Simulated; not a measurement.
Ionisation ladder of chromium, from Cr I to Cr IV. Each ion is in the ground configuration listed by NIST, and IE = E(next ion) - E(this ion). Method: non-relativistic Kohn-Sham, PBEsol, spin-unpolarised, spherical densities, point nucleus; computed with a radial shooting solver on a logarithmic mesh with Libxc functionals.

Cr I: configuration [Ar] 3d5 4s1; E (hartree) -1042.97191; IE, Delta-SCF (eV) 6.747; -e(HOMO) (eV) 3.011; HOMO 3d; <r> HOMO (bohr) 1.50; IE, NIST (eV) 6.767; kind exp.; error (eV) -0.019
Cr II: configuration [Ar] 3d5; E (hartree) -1042.72395; IE, Delta-SCF (eV) 16.115; -e(HOMO) (eV) 9.900; HOMO 3d; <r> HOMO (bohr) 1.40; IE, NIST (eV) 16.486; kind exp.; error (eV) -0.371
Cr III: configuration [Ar] 3d4; E (hartree) -1042.13173; IE, Delta-SCF (eV) 30.890; -e(HOMO) (eV) 22.958; HOMO 3d; <r> HOMO (bohr) 1.22; IE, NIST (eV) 30.96; kind exp.; error (eV) -0.069
Cr IV: configuration [Ar] 3d3; E (hartree) -1040.99656; IE, Delta-SCF (eV) 48.574; -e(HOMO) (eV) 39.299; HOMO 3d; <r> HOMO (bohr) 1.10; IE, NIST (eV) 49.16; kind semi-emp.; error (eV) -0.586

Reference values: NIST Atomic Spectra Database (exp. = measured, semi-emp. = semi-empirical, theory = theoretical value adopted there). The ionisation energy per charge of the ion left behind rises most, in proportion, at Cr III ([Ar] 3d4), from 8.058 to 10.297 eV. Against the entries that are not theoretical the mean signed error is -1.0 % and the largest -2.3 %. Spin polarisation and multiplet splitting are left out, so open shells lie too high by an amount that depends on their filling.

Beside tabulated values, note that spin-unpolarised runs miss the spin-polarisation part of the exchange energy of open shells.

Run times: 5 timed runs behind this took 0.06 to 3 s of wall time each (median 0.06 s), on one thread (processor not recorded).
